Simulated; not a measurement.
Values are calculated unless marked as measured or tabulated.
Species: Mn4+. Configuration: [Ne] 3s2 3p5.75 3d3.25 (fractional occupations, a model configuration). Code: a radial shooting solver on a logarithmic mesh with Libxc functionals. Model: non-relativistic Kohn-Sham, HCTH/407, spin-polarised, spherical densities, point nucleus; open shells are filled with parallel spins first.

Normalised radial functions P(r) = r R(r), r in bohr:

r           3s up  3d down    4s up
0.002958   0.0784   0.0000   0.0319
0.003852   0.0997   0.0000   0.0406
0.004976   0.1252   0.0000   0.0510
0.006428   0.1557   0.0000   0.0634
0.00837    0.1927   0.0001   0.0785
0.01081    0.2333   0.0002   0.0950
0.01397    0.2766   0.0004   0.1126
0.01819    0.3201   0.0008   0.1303
0.02349    0.3542   0.0016   0.1441
0.03035    0.3699   0.0032   0.1504
0.03951    0.3518   0.0066   0.1429
0.05104    0.2842   0.0129   0.1150
0.06593    0.1531   0.0250   0.0611
0.08585   -0.0517   0.0477  -0.0228
0.1109    -0.2958   0.0862  -0.1223
0.1433    -0.5272   0.1495  -0.2153
0.1865    -0.6541   0.2500  -0.2625
0.241     -0.5648   0.3871  -0.2171
0.3113    -0.2142   0.5581  -0.0618
0.4053     0.3521   0.7469   0.1757
0.5236     0.9007   0.9051   0.3755
0.6763     1.2073   0.9909   0.4102
0.8736     1.1475   0.9615   0.2012
1.138      0.7994   0.8098  -0.2081
1.469      0.4109   0.5887  -0.5994
1.898      0.1474   0.3715  -0.7799
2.472      0.0327   0.1685  -0.6852
3.193      0.0045   0.0495  -0.4246
4.124      0.0003   0.0097  -0.1684
5.37       0.0000   0.0011  -0.0371
6.937      0.0000   0.0001  -0.0044

3s up: eigenvalue -143.99 eV, 2 radial nodes at r = 0.0809, 0.347 bohr, <r> = 0.837 bohr, 90 % of the charge inside 1.24 bohr. 3d down (empty): eigenvalue -58.968 eV, 0 radial nodes, <r> = 0.984 bohr, 90 % of the charge inside 1.63 bohr. 4s up (empty): eigenvalue -41.962 eV, 3 radial nodes at r = 0.0805, 0.335, 1.00 bohr, <r> = 2.18 bohr, 90 % of the charge inside 3.15 bohr.

Cost: the calculation behind this took 0.19 s (wall time) on one thread (processor not recorded).
